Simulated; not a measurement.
C$_{3}$H$_{9}$ClInN, SMILES `CC(C)[NH][InH][Cl]`. Charge 0, multiplicity 1. In: def2 effective core potential. The structure was optimised at the PBE0-D4/def2-TZVP level. It is one conformer, not always the lowest.

```xyz
15

C    -1.098    0.902    0.434
C    -0.040    0.532   -0.585
C     1.249    1.305   -0.337
N     0.190   -0.897   -0.583
In   -0.461   -2.311    0.659
Cl    0.624   -4.290    0.020
H    -2.037    0.375    0.241
H    -1.307    1.973    0.409
H    -0.762    0.655    1.447
H    -0.421    0.828   -1.576
H     2.014    1.032   -1.068
H     1.639    1.079    0.660
H     1.084    2.383   -0.411
H     0.904   -1.188   -1.235
H    -1.576   -2.377    1.926
```

What is the dipole moment at ωB97M-V/def2-TZVPP? (An estimate is asked.)

The calculation gave: 3.41 D, with components (-1.07, 3.21, 0.45) D in this frame, pointing from negative to positive charge.

And with PBE, r2SCAN, B3LYP? (An estimate is asked.)

Computed: PBE 3.47 D, r2SCAN 3.56 D, B3LYP 3.48 D.

Give the Mulliken charges with ωB97M-V, PBE, B3LYP in def2-TZVPP. (Estimate.)

Computed: 
```
atom  ωB97M-V    PBE  B3LYP
  C1    -0.37  -0.26  -0.27
  C2     0.04   0.10   0.12
  C3    -0.28  -0.23  -0.23
  N4    -0.37  -0.32  -0.37
 In5     0.58   0.55   0.63
 Cl6    -0.39  -0.40  -0.42
  H7     0.12   0.09   0.09
  H8     0.11   0.08   0.09
  H9     0.11   0.08   0.08
 H10     0.09   0.06   0.05
 H11     0.10   0.07   0.07
 H12     0.10   0.07   0.07
 H13     0.09   0.07   0.07
 H14     0.11   0.14   0.13
 H15    -0.05  -0.09  -0.10
```

B3LYP here is the variant with VWN-RPA as its local correlation; programs differ in this.

Wall times of runs on this molecule (15 atoms): wB97M-V/def2-TZVPP single point, 8.5 s; PBE0-D4/def2-TZVPP single point, 12 s; PBE0-D4/def2-TZVP relaxation, 61 s. They ran on one NVIDIA H100 GPU, with 2 threads of AMD EPYC 7R13. The hosts and some GPUs were shared with other jobs. The program was a development build.
